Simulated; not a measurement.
Am XVI, configuration [Hg].

Method: non-relativistic Kohn-Sham, TPSS, spin-polarised, spherical densities, point nucleus; meta-GGA in the generalised Kohn-Sham scheme; relativity is left out, which matters for an element this heavy; computed with a radial shooting solver on a logarithmic mesh with Libxc functionals.

Energy parts (eV):
| part | energy |
|---|---|
| total | -752065.42 |
| kinetic | 751933.90 |
| electron-nucleus | -1761824.10 |
| Hartree | 270000.95 |
| exchange-correlation | -12176.17 |

Orbitals (lengths in bohr, moments of r in powers of bohr):
1s: occ. 2; eigenvalue (eV) -107714.8; <r^2> 0.0003381
2s: occ. 2; eigenvalue (eV) -19030.05; <r^2> 0.005180
2p: occ. 6; eigenvalue (eV) -18435.75; <r^2> 0.003802
3s: occ. 2; eigenvalue (eV) -5053.697; <r^2> 0.03104
3p: occ. 6; eigenvalue (eV) -4762.054; <r^2> 0.02828
3d: occ. 10; eigenvalue (eV) -4219.137; <r^2> 0.02134
4s: occ. 2; eigenvalue (eV) -1499.583; <r^2> 0.1375
4p: occ. 6; eigenvalue (eV) -1363.204; <r^2> 0.1376
4d: occ. 10; eigenvalue (eV) -1109.316; <r^2> 0.1353
4f: occ. 14; eigenvalue (eV) -757.4996; <r^2> 0.1244
5s: occ. 2; eigenvalue (eV) -530.5025; <r^2> 0.5498
5p: occ. 6; eigenvalue (eV) -475.2863; <r^2> 0.5880
5d: occ. 10; eigenvalue (eV) -376.9954; <r^2> 0.6845
6s: occ. 2; eigenvalue (eV) -251.3440; <r^2> 1.886

The highest occupied level is 6s at -251.34 eV. The electron density at the nucleus is 6.199e+05 e/bohr^3. Summed over all electrons, <r^2> = 19.92 bohr^2, which gives a Langevin (diamagnetic) susceptibility term of -15.8 x 10^-6 cm^3/mol.

Run time: the run behind this took 0.25 s of wall time on one thread (processor not recorded).
